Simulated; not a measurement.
Values are calculated unless marked as measured or tabulated.
All-electron atom: the radon ion Rn17+ in [Xe] 4f14 5d1. Code: a radial shooting solver on a logarithmic mesh with Libxc functionals. Model: scalar-relativistic Kohn-Sham, LDA (Slater exchange, VWN5 correlation), spin-polarised, spherical densities, finite nucleus; open shells are filled with parallel spins first (spin-orbit coupling, left out, can overturn this in heavy ions); Fermi nuclear charge, rms radius 5.6915 fm.

Unscreened Slater integrals over Kohn-Sham orbitals (cm^-1). They are taken over the spin-up orbitals.

integral    value
F0(5d,5d)  217610
F2(5d,5d)  116720
F4(5d,5d)   80517
F0(5d,5p)  229270
F2(5d,5p)  121750
G1(5d,5p)  152200
G3(5d,5p)   96931
F0(5d,5s)  237560
G2(5d,5s)  109840
F0(5d,4f)  271710
F2(5d,4f)   79300
F4(5d,4f)   39845
G1(5d,4f)   24080
G3(5d,4f)   25144
G5(5d,4f)   20962
F0(5p,5p)  243910
F2(5p,5p)  132450
F0(5p,5s)  254660
G1(5p,5s)  171390
F0(5p,4f)  297850
F2(5p,4f)   96704
G2(5p,4f)   31913
G4(5p,4f)   28948
F0(5s,5s)  267740
F0(5s,4f)  321170
G3(5s,4f)   39536
F0(4f,4f)  498490
F2(4f,4f)  254850
F4(4f,4f)  163990
F6(4f,4f)  119230

Derived for the open shells (J is the average intra-shell exchange parameter used in DFT+U). 5d: Racah B = F2/49 - 5 F4/441 = 1469 cm^-1, C = 35 F4/441 = 6390 cm^-1, C/B = 4.35, F4/F2 = 0.690, J = (F2 + F4)/14 = 14090 cm^-1.

The run behind this needed 0.27 s of wall time on one thread (processor not recorded).
